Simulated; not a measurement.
Reactions of CH$_{9}$BOSi$_{2}$, SMILES `C[SiH2]OB[SiH3]`.

Calculated with an electronic-structure code (gas phase, PBE0-D4/def2-TZVP geometries, no zero-point term in ΔE). CCSD(T)/CBS adds triple-zeta CCSD(T) − MP2 to the extrapolated MP2 energy (def2 sets, frozen cores). This one scheme is used for every species. DFT in def2-TZVPP. def2 core potentials past Kr. For Br, In, Se outer-core shells are correlated without core-valence functions, which leaves a few kJ/mol of doubt a bond. Scalar relativity is left out up to krypton. Each species was taken in one conformer, which may not be the lowest.

| reaction | PBE-D4 (kcal/mol) | CCSD(T)/CBS(def2) (kcal/mol) |
| --- | --- | --- |
| `C[SiH2]OB[SiH3]` + `OCO` → `OCOB[SiH3]` + `C[SiH2]O` | 0.4 | 0.5 |
| `C[SiH2]OB[SiH3]` + `CC[SeH]` → `CC[Se][SiH2]C` + `OB[SiH3]` | 2.8 | 5.7 |
| `C[SiH2]OB[SiH3]` + `[OH][In]([SH])[Br]` → `[SiH3][O][In]([SH])[Br]` + `BO[SiH2]C` | -22.9 | -30.2 |
| `C[SiH2]OB[SiH3]` + CH₃OH → `CO[SiH3]` + `BO[SiH2]C` | -21.2 | -26.3 |
| `C[SiH2]OB[SiH3]` + dimethylamine → `C[SiH2]N(C)C` + `OB[SiH3]` | 8.2 | 9.9 |
| `C[SiH2]OB[SiH3]` + `NN[SiH3]` → `NN([SiH3])[SiH3]` + `BO[SiH2]C` | -14.1 | -18.9 |
| `C[SiH2]OB[SiH3]` + `[AlH2][O][SiH3]` → `C[SiH2][AlH][O][SiH3]` + `OB[SiH3]` | 14.7 | 21.2 |
| `C[SiH2]OB[SiH3]` + `OCO` → `C[SiH2]OCO` + `OB[SiH3]` | -0.6 | -0.1 |

Largest T1 diagnostic: 0.014, for `OB[SiH3]`.

Wall times of runs on species here: PBE0-D4/def2-TZVP vibrational analysis (13 runs), 22 s to 2.9 min each. They ran on 2 to 4 threads of various AMD EPYC, Arm Neoverse and Intel Xeon processors (where recorded), plus one NVIDIA H100 GPU for one of the runs. Some shared hosts and GPUs; development build.
